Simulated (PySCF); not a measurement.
The dipole of `C#CC[S@@](=O)CC` from its density and from atomic charges.

Coordinates (GFN2-xTB, Å) and charges (e) from the PBE0/pcSseg-1 density (PySCF):

| atom | x | y | z | Mulliken | IAO | Hirshfeld | ESP-fitted |
| --- | --- | --- | --- | --- | --- | --- | --- |
| C1 | 2.918 | 0.750 | -0.147 | -0.3333 | -0.2391 | -0.1078 | -0.3892 |
| C2 | 2.214 | -0.165 | 0.173 | +0.1440 | -0.0385 | -0.0475 | -0.0290 |
| C3 | 1.326 | -1.230 | 0.528 | -0.2898 | -0.4229 | -0.0718 | -0.2873 |
| S4 | -0.278 | -1.114 | -0.451 | +0.6324 | +1.0870 | +0.3493 | +0.2967 |
| O5 | -1.137 | -2.148 | 0.123 | -0.6112 | -0.8979 | -0.3609 | -0.4547 |
| C6 | -0.819 | 0.483 | 0.327 | -0.4104 | -0.3979 | -0.0810 | -0.0563 |
| C7 | -2.162 | 0.872 | -0.258 | -0.2725 | -0.4265 | -0.1198 | -0.2855 |
| H8 | 3.556 | 1.538 | -0.414 | +0.0482 | +0.2053 | +0.0953 | +0.3020 |
| H9 | 1.061 | -1.211 | 1.585 | +0.1845 | +0.1786 | +0.0619 | +0.1695 |
| H10 | 1.751 | -2.202 | 0.275 | +0.1927 | +0.1890 | +0.0653 | +0.2303 |
| H11 | -0.048 | 1.219 | 0.107 | +0.1656 | +0.1575 | +0.0367 | +0.0957 |
| H12 | -0.892 | 0.318 | 1.401 | +0.1544 | +0.1489 | +0.0460 | +0.1088 |
| H13 | -2.874 | 0.063 | -0.110 | +0.1380 | +0.1575 | +0.0433 | +0.1221 |
| H14 | -2.072 | 1.064 | -1.325 | +0.1234 | +0.1450 | +0.0410 | +0.0925 |
| H15 | -2.550 | 1.768 | 0.223 | +0.1341 | +0.1542 | +0.0505 | +0.0845 |

Problem. What dipole does each set of charges give (1 e·Å = 4.803 D), and what does the density give?

Solution. The full density gives (1.55, 2.90, 0.10) D, 3.29 D in size; dipole vectors point from the negative to the positive end.

```
    scheme     μx    μy     μz  size (D)  share of the full size (%)  angle to the full dipole (°)
  Mulliken  -0.14  1.49  -0.44      1.56                          47                            38
       IAO   2.82  4.13  -2.47      5.58                         170                            29
 Hirshfeld   1.26  1.83  -0.63      2.31                          70                            19
ESP-fitted   1.51  2.86   0.09      3.23                          98                             0
```

Problem. Which set comes closest?

Solution. Length of the difference vector: ESP-fitted 0.06 D, Hirshfeld 1.33 D, Mulliken 2.26 D, IAO 3.13 D. Closest: ESP-fitted. The schemes that divide the density aren't constrained to reproduce the dipole.

Problem. What is left for the Hirshfeld atoms' own dipoles?

Solution. The Hirshfeld atoms' densities add up to the full density, so μ = Σ q r + Σ (atomic dipoles). The atomic dipoles sum to (1.55, 2.90, 0.10) − (1.26, 1.83, -0.63) = (0.29, 1.07, 0.73) D, 1.33 D in size.

Problem. With the origin at the mean of the coordinates, (0.000, 0.001, 0.136) Å, which are the largest single terms, by size, of the IAO dipole along the direction of the full one?

Solution. O5 +10.48, S4 -5.90, H8 +2.97, C1 -2.33, H10 -1.01 D; all 15 atoms together +4.90 D. The single terms depend on the origin, their sum doesn't.

Problem. Give the size of the full dipole in other units.

Solution. 3.29 D = 1.293 au = 0.684 e·Å = 10.96 × 10⁻³⁰ C·m.

Geometry: GFN2-xTB, one conformer, isolated molecule.

These values come from a run that also computed NMR shieldings. The run took 32 s on one thread, Arm Neoverse N1 (aarch64) (shared host), and the process peaked at 0.74 GiB of memory.

Shape of the structure used: `[CH:1]#[C:2][CH2:3][S@@:4](=[O:5])[CH2:6][CH3:7]`: C2–C3–S4–O5 -173°, C3–S4–C6–C7 -179°.
